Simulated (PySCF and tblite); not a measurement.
Values are calculated unless marked as measured or tabulated.
**Conformers and averaged properties: C7H8, numbered as in [CH:1]#[C:2][C@@H:3]1[CH:4]=[CH:5][CH2:6][CH2:7]1**

Free energies: M06-2X/cc-pVDZ (IEF-PCM, acetonitrile) on GFN2-xTB structures plus GFN2-xTB thermal terms, symmetry and mirror images included. Conformers within 2.5 kcal/mol (GFN2-xTB free energy) were kept, 3 at most. GIAO shieldings: WP04/pcSseg-1 (IEF-PCM, acetonitrile). Shifts are against TMS (¹H), TMS (¹³C) at the same level; of two unlike H on one atom, a is the less shielded. Codes: tblite and PySCF.

The 5-ring runs over atoms 3–4–5–6–7.

```json
{"conformer": "1", "shape": "5-ring envelope (ring torsions 0, 12, -18, 18, -12°)", "symmetry": "C1", "E(GFN2) kcal/mol": "0.00", "E(DFT) kcal/mol": "0.00", "G(298.15 K) kcal/mol": "0.00", "weight %": "61.9", "dipole D": "1.23"}
{"conformer": "2", "shape": "5-ring envelope (ring torsions -1, -11, 17, -18, 12°)", "symmetry": "C1", "E(GFN2) kcal/mol": "0.01", "E(DFT) kcal/mol": "0.24", "G(298.15 K) kcal/mol": "0.29", "weight %": "38.1", "dipole D": "1.08"}
```

Weights (%) against temperature:

```json
{"T (K)": "180", "1": "68.9", "2": "31.1", "S(mix) cal/mol/K": "1.23"}
{"T (K)": "220", "1": "65.7", "2": "34.3", "S(mix) cal/mol/K": "1.28"}
{"T (K)": "273.15", "1": "62.9", "2": "37.1", "S(mix) cal/mol/K": "1.31"}
{"T (K)": "298.15", "1": "61.9", "2": "38.1", "S(mix) cal/mol/K": "1.32"}
{"T (K)": "400", "1": "59.1", "2": "40.9", "S(mix) cal/mol/K": "1.34"}
```

Averaged shifts at 298.15 K. ¹H: 5.88 (H5, 1H), 5.64 (H4, 1H), 3.63 (H3, 1H), 2.60 (H6a, 1H), 2.51 (H6b, 1H), 2.34 (H7a, 1H), 1.97 (H7b, 1H), 1.74 (H1, 1H) ppm. ¹³C: 141.4 (C5), 138.0 (C4), 87.1 (C2), 68.7 (C1), 41.6 (C3), 39.5 (C6), 37.8 (C7) ppm.

Coordinates of conformer 1 (Å):

```xyz
15

C     2.968   -0.280    0.727
C     1.921   -0.055    0.193
C     0.640    0.214   -0.429
C    -0.132    1.300    0.281
C    -1.393    0.959    0.478
C    -1.704   -0.407   -0.058
C    -0.318   -0.998   -0.366
H     3.890   -0.478    1.186
H     0.822    0.519   -1.468
H     0.338    2.228    0.554
H    -2.151    1.567    0.940
H    -2.313   -0.322   -0.962
H    -2.261   -1.012    0.658
H    -0.006   -1.655    0.447
H    -0.306   -1.573   -1.290
```

Shifts are unscaled: against experiment ¹³C can be off by 15 ppm or more and ¹H by 0.8 ppm.

Time and hardware: the run behind this (15 atoms in its input) took 59 s of wall time on one thread of Arm Neoverse V1. The host was shared with other jobs, which can slow a run.
